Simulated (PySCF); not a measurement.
# Levels of Mt⁷²⁺ from EOM-EA-GCCSD

Reference: closed-shell Mt⁷³⁺, [Kr]; one electron is added. Calculated with PySCF 2.14, two-component X2C-1e with screened spin-orbit coupling, an uncontracted even-tempered set (17 s from 6.7 bohr⁻², ratio 2.6; 16 p from 8.7 bohr⁻², ratio 2.6; 11 d from 8.7 bohr⁻², ratio 2.6; 5 f from 9 bohr⁻², ratio 2.8); frozen [Ar] 3d10; the 110 highest virtual spinors dropped; of the others 74 kept and the rest restored at second order. No Breit or QED terms. Binding energies in eV.

```tsv
level	Koopmans	second order	EOM-CCSD
4d3/2	5454.4	5456.4	5456.3
4d5/2	5308.7	5310.4	5310.3
```

For comparison, the ionisation energy of Mt⁷²⁺ is 5450 ± 70 eV (theoretical estimate listed by NIST; NIST Atomic Spectra Database, ionization energies).

Run time: the PySCF run behind this took 8.5 s on one thread of Arm Neoverse V2. The host was shared, so the time is rough. Work shared with other runs, such as the integrals, isn't counted.
